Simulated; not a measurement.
**Ligand exchange: BH(CH3)F + C3H6I2 → BH(CH3)I + C3H6FI**

Species: BH(CH3)F, singlet; C3H6I2 `CC(I)CI`, singlet; BH(CH3)I, singlet; C3H6FI `CC(I)CF`, singlet. The partners trade F for I: B–F and C–I bonds give way to B–I and C–F.

Shapes, held fixed at every level: PBE0-D4/def2-TZVP. Flexible molecules stand in one conformer, not always the lowest. Programs: an electronic-structure code. Electronic energies: no zero-point or thermal term.

```tsv
level	kind	ΔE (kJ/mol)	less CCSD(T)/def2-TZVPP
HF/def2-TZVPP	Hartree–Fock	+110.0	-11.0
PBE-D4/def2-TZVPP	GGA	+114.9	-6.1
r2SCAN-D4/def2-TZVPP	meta-GGA	+115.6	-5.4
B3LYP-D4/def2-TZVPP	global hybrid	+121.7	+0.7
PBE0-D4/def2-TZVPP	global hybrid	+114.0	-7.0
CCSD/def2-TZVPP	coupled cluster or CI	+118.9	-2.1
CCSD(T)/def2-TZVPP	coupled cluster or CI	+121.0	0.0
```

The highest level, CCSD(T)/def2-TZVPP, gives ΔE = +121.0 kJ/mol; the levels span +110.0 to +121.7. The column of differences is taken from that level and isn't an error. No measured value is set beside it here. For atoms past krypton def2 sets carry core potentials with scalar relativity. Correlated rows may include outer-core shells of I, which these sets cover unevenly.

Cost: 23 timed runs behind this (inputs of 7 to 11 atoms) needed 1.5 s to 5.7 min of wall time each (median 4.4 s), on 2 to 4 threads of AMD EPYC 7R13 or Arm Neoverse V2 (where recorded), plus one NVIDIA H100 GPU for 6 of the runs. Some hosts and some GPUs were shared, so the times are rough. The program was a development build.
